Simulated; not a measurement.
Reactions of C$_{7}$H$_{9}$ClO$_{2}$Zr (`C[O][Zr]([OH])([Cl])[c]1ccccc1`).

Program: an electronic-structure code. Geometries: PBE0-D4/def2-TZVP. ΔE: electronic, gas phase. CCSD(T)/CBS adds triple-zeta CCSD(T) − MP2 to the extrapolated MP2 energy (def2 sets, frozen cores). This one scheme is used for every species. DFT in def2-TZVPP. Elements past krypton have def2 core potentials. For Mg, Zr outer-core shells are correlated without core-valence functions, which leaves a few kJ/mol of doubt a bond. One conformer a species, not always the lowest. Close contacts that the SMILES don't draw, and that count in the energies: H···Zr 2.73 Å in `C[O][Zr]([OH])([Cl])[S]C`.

| reaction | ωB97M-V (kJ/mol) | CCSD(T)/CBS(def2) (kJ/mol) |
| --- | --- | --- |
| `C[O][Zr]([OH])([Cl])[c]1ccccc1` + `[NH2][Mg][OH]` → `C[O][Mg][NH2]` + `[OH][Zr]([OH])([Cl])[c]1ccccc1` | 13 | 15 |
| `C[O][Zr]([OH])([Cl])[c]1ccccc1` + `CCSC` → `C[O][Zr]([OH])([Cl])[S]C` + `CCc1ccccc1` | -140 | -139 |
| `C[O][Zr]([OH])([Cl])[c]1ccccc1` + toluene → `C[O][Zr]([CH3])([OH])[Cl]` + `c1ccc(-c2ccccc2)cc1` | -17 | -14 |
| `C[O][Zr]([OH])([Cl])[c]1ccccc1` + `CCOCF` → `CC[O][Zr]([OH])([Cl])[O]C` + `FCc1ccccc1` | -182 | -180 |
| `C[O][Zr]([OH])([Cl])[c]1ccccc1` + `C#[C][Zr]([OH])([OH])[F]` → `[OH][Zr]([OH])([Cl])[c]1ccccc1` + `C#[C][Zr]([OH])([F])[O]C` | 1 | 1 |
| `C[O][Zr]([OH])([Cl])[c]1ccccc1` + `O[Si]S` → `CS[Si]O` + `[OH][Zr]([OH])([Cl])[c]1ccccc1` | -42 | -43 |

Largest T1 diagnostic: 0.017, for `C#[C][Zr]([OH])([OH])[F]`.

Wall-clock times of runs on species here: PBE0-D4/def2-TZVP vibrational analysis (10 runs), 16 s to 10 min each. They ran on 2 to 4 threads of various AMD EPYC, Arm Neoverse and Intel Xeon processors (where recorded), plus one NVIDIA H100 GPU for 3 of the runs. Some shared hosts and GPUs; development build.
